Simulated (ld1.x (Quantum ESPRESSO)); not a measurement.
# Ti (Z = 22): excitation energies, all-electron against RRKJ

```
Element                 : Ti (Z = 22)
Generator               : ld1.x (Quantum ESPRESSO) 7.5
Type                    : norm-conserving RRKJ (Kleinman–Bylander form)
Functional              : PBE
Relativity              : fully relativistic
Frozen core             : [Ar]
Valence charge          : 4
Reference configuration : 3d2 4s2 4p0
Partial waves           : 4p (bound, empty): rc 5.30 bohr; 3d (bound): rc 2.35 bohr; 4s (bound): rc 2.95 bohr
Local potential         : the s channel
Core correction         : a·sin(br)/r model core inside 1.50 bohr
```

Open shells are filled in proportion to 2j + 1 (rel_dist='average').

Energies are relative to the spin-unpolarised reference configuration 3d2 4s2 4p0; without spin polarisation the order of configurations can differ from experiment.

| valence configuration | charge | ΔE all-electron (eV) | error AE − PS (meV) |
| --- | --- | --- | --- |
| 3d2 4s1 4p0 | +1 | 7.347 | -2.8 |
| 3d2 4s0 4p0 | +2 | 20.919 | -39 |
| 3d1 4s0 4p0 | +3 | 47.867 | -204 |
| 3d1 4s2 4p1 | 0 | 4.672 | -32 |
| 3d2 4s0 4p1 | +1 | 11.123 | +1.7 |
| 3d3 4s1 4p0 | 0 | 1.106 | -69 |
| 3d1 4s2 4p0 | +1 | 9.744 | +9.2 |

Levels in the configuration 3d1 4s2 4p1:

| level | all-electron (eV) | pseudo (eV) |
| --- | --- | --- |
| 3d j=3/2 | -9.357 | -9.302 |
| 3d j=5/2 | -9.300 | -9.247 |
| 4s j=1/2 | -6.221 | -6.221 |
| 4p j=1/2 | -2.593 | -2.562 |
| 4p j=3/2 | -2.552 | -2.519 |

Run time: the calculation behind this took 1.6 s of wall time on one thread (processor not recorded).
